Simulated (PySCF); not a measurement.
**Sg⁶⁴⁺: ionisation energy**

Sg⁶⁴⁺ [Kr] 4d6 (5D) → Sg⁶⁵⁺ [Kr] 4d5 (6S), as a difference of total energies. Calculation: PySCF 2.14, in an uncontracted even-tempered set (17 s from 11 bohr⁻², ratio 2.5; 14 p from 14 bohr⁻², ratio 2.5; 8 d from 14 bohr⁻², ratio 2.5; 4 f from 61 bohr⁻², ratio 2.7; 3 g from 92 bohr⁻², ratio 2.7); scalar relativity by spin-free X2C-1e. Correlated levels: outer shells: [Ar] 3d10 frozen; virtual orbitals above 40 to 60 times the deepest correlated orbital energy dropped. The calculations carry no spin-orbit coupling.

```csv
method,ionisation energy (eV)
UHF,4487.6
LDA,4491.6
PBE,4491.9
PBE0,4491.4
r2SCAN,4490.5
M06,4491.6
TPSS,4491.5
MP2 (outer shells),4488.0
SCS-MP2 (outer shells),4488.1
```

Spin-orbit coupling is strong in these open shells (close to jj coupling). The scalar numbers leave it out and a first-order estimate fails, so it can dominate the gap to the real levels.

Breit and QED terms and the two-electron picture change are absent.

For comparison: 4450 ± 24 eV (theoretical estimate listed by NIST; NIST Atomic Spectra Database, ionization energies).
